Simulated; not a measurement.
Input:

Input:
```yaml
crystal:
  periodic: [false, false, false]
  atoms:
    - {symbol: Tl, position_ang: [-0.00000000, -0.00000000, -1.35233612]}
    - {symbol: I, position_ang: [0.00000000, 0.00000000, 2.06677785]}
basis:
  gaussian:
    orbitals: def2-TZVPD
hamiltonian:
  xc: {name: r2SCANh}
total_charge: 1
magnetization: {spin_polarized: true, initial_magnetization: 1}
output: {forces: true}
```

Problem. What final total energy does it print?

Solution. -470.15560 Eh (r2SCANh/def2-TZVPD). The basis has 115 functions.
